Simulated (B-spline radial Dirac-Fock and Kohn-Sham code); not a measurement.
# Electron momentum distribution of Db⁵⁹⁺: Compton profiles

System: dubnium as Db⁵⁹⁺ in the configuration [Kr] 4d10 (predicted ground configuration).

The run's input, task.json:

```json
{"items": [{
  "Z": 105,
  "q": 59,
  "cfg": [[1, 0, 2], [2, 0, 2], [2, 1, 6], [3, 0, 2], [3, 1, 6], [3, 2, 10], [4, 0, 2], [4, 1, 6], [4, 2, 10]],
  "A": 268,
  "rrms": 5.9599,
  "do": ["scatter"],
  "s": [0.0, 0.09, 0.11, 0.13, 0.16, 0.2, 0.24, 0.29, 0.35, 0.43, 0.52, 0.63, 0.76, 0.92, 1.12, 1.36, 1.65, 2.0, 2.42, 2.94, 3.57, 4.32, 5.24],
  "pz": [0, 0.1, 0.14, 0.2, 0.29, 0.42, 0.6, 0.86, 1.2, 1.8, 2.5, 3.6, 5.2, 7.4, 11.0, 15.0, 22.0, 31.0, 44.0, 63.0, 91.0],
  "hv_scatter": [5000, 10000, 17479.3, 20000, 30000, 100000, 500000, 1000000]
}]}
```

Launch: `python xray_run.py task.json out`

Calculated with a radial B-spline solver, using the impulse approximation on Dirac-Fock densities. pz is in atomic units of momentum; subshell profiles are per electron, for a selection of subshells; open shells are spread over both j values by their weights.

```
  pz   J total   J 3d5/2   J 4s1/2   J 4d3/2   J 4d5/2
   0     1.541    0.0210    0.0833    0.0421    0.0433
0.86     1.535    0.0210    0.0809    0.0421    0.0433
 1.2     1.530    0.0210    0.0786    0.0421    0.0433
 1.8     1.516    0.0210    0.0732    0.0421    0.0433
 2.5     1.491    0.0210    0.0649    0.0421    0.0433
 3.6     1.434    0.0210    0.0500    0.0419    0.0430
 5.2     1.311    0.0210    0.0298    0.0405    0.0415
 7.4     1.084    0.0209    0.0142    0.0347    0.0349
  11    0.7189    0.0200    0.0106    0.0181    0.0171
  15    0.4750    0.0174   0.00781   0.00556   0.00505
  22    0.2758    0.0106   0.00163   0.00244   0.00260
  31    0.1438   0.00408   0.00110   0.00173   0.00166
  44   0.06192  0.000853  0.000428  0.000484  0.000406
  63   0.02352  9.74e-05  5.17e-05  6.57e-05  4.69e-05
  91  0.008785  6.80e-06  3.31e-05  5.59e-06  3.19e-06
```

J(0) = 1.541. The 4d5/2 subshell gives the largest part, 17 %.

Mean momentum ⟨p⟩ by subshell (a.u.): 1s1/2 148, 2s1/2 52.3, 2p1/2 67.0, 2p3/2 48.4, 3s1/2 25.4, 3p1/2 30.0, 3p3/2 24.6, 3d3/2 29.4, 3d5/2 28.0, 4s1/2 14.8, 4p1/2 16.7, 4p3/2 14.6, 4d3/2 16.6, 4d5/2 16.0.
